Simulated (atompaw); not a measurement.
## Logarithmic derivatives: Mg, PAW (atompaw)

atompaw 4.2.0.5 input, output lines left out:

```
Mg 12
GGA-PBE scalarrelativistic loggrid 1500 logderivrange -9 5 351
3 3 0 0 0 0
3 0 0
3 1 0
0 0 0
c
v
v
v
v
1
1.30 1.25 0.95 1.00
n
n
custom polynom gramschmidtortho sinc
bessel
0.75
1.00
0.95
1.30
```

The phase is arctan(r·u′/u) with u = r·R(r), unwrapped; energies in Ry, scanned from -9 to 5 Ry. A pole is an energy at which the radial function vanishes at the test radius. The pseudo phase is shifted by a multiple of π to meet the all-electron one at the reference energy, and phase errors are pseudo minus all-electron; the curves can meet again beyond the range given. Levels narrower than the energy grid can be missing from the lists of poles.

Task: For each channel, where are the poles, and over which energies does the pseudopotential scatter like the atom?

Result:

```
channel  radius (bohr)  reference energy (Ry)  poles, all-electron  poles, pseudo  unbroken range about the reference energy with phases within 0.05 rad  phase error 1 Ry above the reference energy (rad)
      s           1.31                  -1.35                -6.49          -6.49                                                        the whole range                                             +0.000
      p           1.31                  -0.95                -4.05          -4.05                                                        the whole range                                             +0.000
```

Phases in the s channel:

| E (Ry) | all-electron | pseudo |
| --- | --- | --- |
| -9.00 | 0.992 | 0.992 |
| -8.76 | 0.904 | 0.904 |
| -8.52 | 0.765 | 0.765 |
| -8.28 | 0.527 | 0.527 |
| -8.04 | 0.103 | 0.103 |
| -7.80 | -0.489 | -0.489 |
| -7.56 | -0.960 | -0.960 |
| -7.32 | -1.229 | -1.229 |
| -7.08 | -1.383 | -1.383 |
| -6.84 | -1.480 | -1.480 |
| -6.60 | -1.546 | -1.546 |
| -6.36 | -1.595 | -1.595 |
| -6.12 | -1.632 | -1.632 |
| -5.88 | -1.662 | -1.662 |
| -5.64 | -1.687 | -1.687 |
| -5.40 | -1.709 | -1.709 |
| -5.16 | -1.728 | -1.728 |
| -4.92 | -1.745 | -1.745 |
| -4.68 | -1.761 | -1.761 |
| -4.44 | -1.776 | -1.776 |
| -4.20 | -1.790 | -1.790 |
| -3.96 | -1.803 | -1.803 |
| -3.72 | -1.816 | -1.816 |
| -3.48 | -1.829 | -1.829 |
| -3.24 | -1.843 | -1.843 |
| -3.00 | -1.856 | -1.856 |
| -2.76 | -1.869 | -1.869 |
| -2.52 | -1.883 | -1.883 |
| -2.28 | -1.897 | -1.897 |
| -2.04 | -1.912 | -1.912 |
| -1.80 | -1.928 | -1.928 |
| -1.56 | -1.944 | -1.944 |
| -1.32 | -1.962 | -1.962 |
| -1.08 | -1.980 | -1.980 |
| -0.84 | -2.000 | -2.000 |
| -0.60 | -2.022 | -2.022 |
| -0.36 | -2.045 | -2.045 |
| -0.12 | -2.071 | -2.071 |
| 0.12 | -2.099 | -2.099 |
| 0.36 | -2.131 | -2.131 |
| 0.60 | -2.166 | -2.166 |
| 0.84 | -2.205 | -2.205 |
| 1.08 | -2.249 | -2.249 |
| 1.32 | -2.299 | -2.299 |
| 1.56 | -2.356 | -2.356 |
| 1.80 | -2.421 | -2.421 |
| 2.04 | -2.495 | -2.495 |
| 2.28 | -2.580 | -2.580 |
| 2.52 | -2.676 | -2.677 |
| 2.76 | -2.786 | -2.786 |
| 3.00 | -2.907 | -2.908 |
| 3.24 | -3.038 | -3.039 |
| 3.48 | -3.177 | -3.178 |
| 3.72 | -3.317 | -3.318 |
| 3.96 | -3.454 | -3.455 |
| 4.20 | -3.583 | -3.584 |
| 4.44 | -3.701 | -3.702 |
| 4.68 | -3.807 | -3.808 |
| 4.92 | -3.900 | -3.902 |

Time and hardware: the atompaw run behind this took 0.87 s (wall time) on one thread (processor not recorded).
